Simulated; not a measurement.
`CO[SiH](N)S` + `[SiH]O[SiH3]` → `CO[SiH](N)O[SiH3]` + `[SiH]S`  (redistribution)

Computed with an electronic-structure code on PBE0-D4/def2-TZVP structures; ΔE is electronic, products minus reactants. CBS: MP2 limit from def2 TZ/QZ plus the TZ coupled-cluster correction, frozen cores. This one scheme is used for every species. One conformer a species, not always the lowest.

```csv
species,MP2/def2-QZVPP energy (Eh)
`CO[SiH](N)S`,-858.95376
`[SiH]O[SiH3]`,-655.66749
`CO[SiH](N)O[SiH3]`,-826.68202
`[SiH]S`,-687.95789
```

Problem. Work out ΔE.

Solution. ΔE = (-826.68202) + (-687.95789) − (-858.95376) − (-655.66749) = -0.01866 Eh = -11.7 kcal/mol. CCSD(T)/CBS gives -12.2 kcal/mol.

Largest T1 diagnostic among the species: 0.016.

Wall-clock times of runs on species here: PBE0-D4/def2-TZVP vibrational analysis (3 runs), 30 to 72 s each. They ran on 2 to 4 threads of AMD EPYC 9R45 (where recorded). Some shared hosts; development build.
